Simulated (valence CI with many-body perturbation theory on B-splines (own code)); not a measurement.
# E1 line list for Bh94+

Calculated by valence CI with perturbative core correlation (CI+MBPT): three valence electrons over a frozen Dirac-Fock core [Ne], a basis of 11 s, 11 p, 9 d, 7 f, 5 g, 2 h, 1 i functions for each j, with the one-electron correlation potential Σ1, the two-electron term Σ2, the three-electron term Σ3, Breit, model QED; selected CI, second order for the rest (own B-spline code, finite nucleus).

No measured spectrum was set against this ion. As an estimate, large intervals hold to a few tenths of a per cent, small ones and those within an open d or f shell to about a per cent.

Lines 1 to 50 of 245 in falling wavelength, among levels below 51285 × 10³ cm⁻¹, chosen from the strongest by gf and those to the six lowest levels. Wavelengths and rates use the calculated energies. Electric multipoles are in the length gauge, E1 and E2 with the static RPA response of the core. Weak lines are less certain than strong ones. Lines between different terms over intervals too small for the method are left out, as are lines whose strength nearly cancels. The highest levels of a list are the least certain.

Levels are named by their leading jj configuration (3d3/2^4 stands for four electrons in 3d with j = 3/2), which in mixed levels can hold well under half, so a name can repeat and another be missing. Letters in brackets count levels of one name in rising energy.

```csv
λ vac (nm),Upper,Lower,A (s⁻¹),log gf,Branch %
4.802,(3s 3p1/2 3p3/2) J=3/2 [a],(3s^2 3p3/2) J=3/2,4.01e+09,-2.26,0.5
4.656,(3p1/2 3p3/2 3d5/2) J=9/2,(3s 3p3/2 3d5/2) J=7/2 [b],1.99e+10,-1.19,0.1
4.410,(3s 3p1/2 3d3/2) J=3/2 [a],(3s 3p1/2 3p3/2) J=3/2 [b],3.27e+09,-2.42,2.7
4.293,(3s 3p1/2 3p3/2) J=5/2,(3s^2 3p3/2) J=3/2,4.05e+10,-1.17,83.6
4.274,(3s 3p1/2 3d5/2) J=7/2,(3s^2 3d5/2) J=5/2,5.62e+10,-0.91,2.8
4.179,(3s 3d3/2 3d5/2) J=7/2 [b],(3s 3p3/2 3d5/2) J=5/2 [b],3.24e+10,-1.17,0.0
4.171,(3p1/2 3p3/2 3d3/2) J=7/2,(3s 3p3/2 3d3/2) J=5/2 [b],3.47e+10,-1.14,0.0
4.094,(3s 3p1/2 3d3/2) J=3/2 [a],(3s 3p1/2 3p3/2) J=5/2,3.50e+09,-2.45,2.9
4.049,(3p1/2 3p3/2 3d5/2) J=5/2 [a],(3s 3p3/2 3d5/2) J=3/2 [a],5.08e+10,-1.13,0.2
4.038,(3p1/2 3p3/2 3d3/2) J=7/2,(3s 3p3/2 3d3/2) J=7/2,4.20e+10,-1.09,0.1
4.036,(3s 3p1/2 3d5/2) J=5/2 [b],(3s^2 3d5/2) J=5/2,4.67e+10,-1.16,2.1
3.993,(3s 3p1/2 3p3/2) J=3/2 [b],(3s^2 3p3/2) J=3/2,6.47e+10,-1.21,0.6
3.984,(3s 3p1/2 3d5/2) J=3/2,(3s^2 3d5/2) J=5/2,6.34e+10,-1.22,1.5
3.965,(3s 3p1/2^2) J=1/2,(3s^2 3p1/2) J=1/2,1.04e+11,-1.31,100.0
3.945,(3s 3p1/2 3d3/2) J=5/2,(3s 3p1/2 3p3/2) J=3/2 [b],3.02e+10,-1.37,35.9
3.922,(3p1/2 3p3/2 3d5/2) J=3/2 [b],(3s 3p3/2 3d5/2) J=1/2,6.27e+10,-1.24,0.1
3.898,(3s 3p3/2 3d3/2) J=5/2 [a],(3s 3p3/2^2) J=5/2,5.26e+10,-1.14,0.2
3.884,(3p1/2^2 3p3/2) J=3/2,(3s 3p1/2 3p3/2) J=3/2 [b],9.21e+10,-1.08,1.5
3.852,(3p1/2 3p3/2 3d3/2) J=5/2 [a],(3s 3p3/2 3d3/2) J=5/2 [a],7.33e+10,-1.01,0.2
3.840,(3p1/2^2 3d5/2) J=5/2,(3s 3p1/2 3d5/2) J=3/2,7.61e+10,-1.00,3.4
3.820,(3p1/2 3p3/2 3d5/2) J=3/2 [a],(3s 3p3/2 3d5/2) J=5/2 [a],9.73e+10,-1.07,0.2
3.805,(3s 3d3/2 3d5/2) J=7/2 [a],(3s 3p3/2 3d5/2) J=7/2 [a],4.33e+10,-1.12,0.1
3.793,(3p1/2^2 3d5/2) J=5/2,(3s 3p1/2 3d5/2) J=5/2 [b],8.06e+10,-0.98,3.6
3.792,(3p1/2 3p3/2 3d5/2) J=5/2 [a],(3s 3p3/2 3d5/2) J=5/2 [a],4.85e+10,-1.20,0.2
3.719,(3s 3p1/2 3d3/2) J=3/2 [a],(3s 3p1/2 3p3/2) J=3/2 [a],2.22e+10,-1.73,18.6
3.691,(3s 3p1/2 3d3/2) J=5/2,(3s 3p1/2 3p3/2) J=5/2,2.06e+10,-1.60,24.4
3.683,(3p1/2 3p3/2^2) J=3/2,(3s 3p3/2^2) J=5/2,1.16e+11,-1.03,0.2
3.679,(3p1/2^2 3d3/2) J=3/2,(3p1/2^2 3p3/2) J=3/2,1.08e+11,-1.06,28.1
3.672,(3s 3p1/2 3p3/2) J=1/2,(3s^2 3p3/2) J=3/2,7.58e+10,-1.51,0.1
3.658,(3p1/2 3p3/2 3d5/2) J=5/2 [b],(3s 3p3/2 3d5/2) J=7/2 [a],7.72e+10,-1.03,0.1
3.637,(3p1/2^2 3p3/2) J=3/2,(3s 3p1/2 3p3/2) J=5/2,1.34e+11,-0.97,2.1
3.633,(3p1/2 3p3/2 3d3/2) J=5/2 [b],(3s 3p3/2 3d3/2) J=7/2,1.18e+11,-0.85,0.1
3.626,(3p1/2^2 3d3/2) J=3/2,(3s 3p1/2 3d3/2) J=5/2,1.66e+11,-0.88,43.3
3.623,(3p1/2 3p3/2 3d5/2) J=7/2,(3s 3p3/2 3d5/2) J=9/2,1.14e+11,-0.75,0.2
3.604,(3p1/2^2 3d5/2) J=5/2,(3s 3p1/2 3d5/2) J=7/2,1.52e+11,-0.75,6.7
3.571,(3p1/2 3p3/2 3d5/2) J=9/2,(3s 3p3/2 3d5/2) J=9/2,8.01e+10,-0.81,0.4
3.509,(3p1/2 3d3/2^2) J=3/2,(3p1/2 3p3/2 3d3/2) J=5/2 [b],9.40e+10,-1.16,0.1
3.416,(3s 3p1/2 3d3/2) J=1/2,(3s 3p1/2 3p3/2) J=3/2 [b],7.46e+09,-2.58,0.0
3.383,(3s 3p1/2 3d3/2) J=5/2,(3s 3p1/2 3p3/2) J=3/2 [a],9.98e+07,-3.99,0.1
3.338,(3p1/2^2 3p3/2) J=3/2,(3s 3p1/2 3p3/2) J=3/2 [a],2.10e+10,-1.85,0.3
3.194,(3s 3p1/2 3d3/2) J=3/2 [b],(3s 3p1/2 3p3/2) J=3/2 [b],1.79e+09,-2.96,0.0
3.190,(3s^2 3d3/2) J=3/2,(3s^2 3p3/2) J=3/2,5.73e+08,-3.46,0.0
3.025,(3s 3p1/2 3d3/2) J=3/2 [b],(3s 3p1/2 3p3/2) J=5/2,3.85e+10,-1.67,0.0
2.986,(3s 3p1/2 3d3/2) J=1/2,(3s 3p1/2 3p3/2) J=3/2 [a],1.34e+10,-2.45,0.0
2.815,(3s 3p1/2 3d3/2) J=3/2 [b],(3s 3p1/2 3p3/2) J=3/2 [a],1.79e+07,-5.07,0.0
1.709,(3s 3p1/2 3d5/2) J=5/2 [b],(3s^2 3d3/2) J=3/2,4.06e+11,-0.97,18.6
1.670,(3p1/2^2 3d5/2) J=5/2,(3s 3p1/2 3d3/2) J=3/2 [b],3.83e+11,-1.02,16.9
1.663,(3s 3p3/2 3d5/2) J=3/2 [a],(3s 3p3/2^2) J=3/2,7.88e+11,-0.88,6.2
1.660,(3p1/2 3p3/2 3d5/2) J=9/2,(3s 3p3/2 3d3/2) J=7/2,2.84e+11,-0.93,1.3
1.648,(3p1/2 3p3/2 3d5/2) J=5/2 [a],(3s 3p3/2 3d3/2) J=5/2 [b],2.36e+11,-1.24,0.8
```

(1) How does gf follow from A for the line at 3.965 nm?

## Answers

(1) gf = 1.4992 × (2J+1)_upper × A / σ², with σ = 2521758 cm⁻¹ and 2J+1 = 2: gf = 0.0490.

Timing: the calculation behind this took 71 s of wall time on one thread of AMD EPYC 9R45 (Zen 5). The host was shared with other jobs, which can slow a run.
